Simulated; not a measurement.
Species: Ti11+. Configuration: [He] 2s2 2p5.75 3s1 4f0.25 (fractional occupations, a model configuration).

Calculated with a radial shooting solver on a logarithmic mesh with Libxc functionals: non-relativistic Kohn-Sham, exchange-only PBE, spin-polarised, spherical densities, point nucleus; open shells are filled with parallel spins first.

Energy parts (hartree):
| part | energy |
|---|---|
| total | -795.62602 |
| kinetic | 795.62602 |
| electron-nucleus | -1760.67475 |
| Hartree | 202.59380 |
| exchange | -33.17108 |

Orbitals (lengths in bohr, moments of r in powers of bohr; r(max) is where P^2 peaks):
orbital  occ.  eigenvalue (hartree)   r(max)      <r>     <r^2>
1s up       1             -189.0251  0.04612  0.07012  0.006597
1s down     1             -188.9728  0.04612  0.07011  0.006596
2s up       1             -29.83061   0.2688   0.3223    0.1224
2s down     1             -29.74285   0.2690   0.3222    0.1223
2p up       3             -26.76233   0.2175   0.2843   0.09916
2p down  2.75             -26.66963   0.2176   0.2843   0.09907
3s up       1             -10.43150   0.7863   0.8460    0.8124
3s down     0             -10.17332   0.7804   0.8407    0.8033
3p up       0              -9.52310   0.7772   0.8431    0.8171
3d up       0              -8.20593   0.6719   0.7935    0.7288
4s up       0              -5.24290    1.632    1.636     3.008
4f up    0.25              -4.20339    1.320    1.492     2.481
5f up       0              -2.63096    2.742    2.636     7.896

The highest occupied level is 4f up at -114.38 eV. The configuration is held as typed, so some empty levels lie below it. Virial ratio -V/T = 2.00000. Summed over all electrons, <r^2> = 2.260 bohr^2, which gives a Langevin (diamagnetic) susceptibility term of -1.79 x 10^-6 cm^3/mol. The density falls to 0.001 e/bohr^3 at r = 2.22 bohr. The spin density at the nucleus is 59.28 e/bohr^3 (1s -0.18, 2s 0.24, 3s 59.23), a Fermi contact field of 3.11e+03 T.

Run time: the calculation behind this took 0.09 s on one thread (processor not recorded).
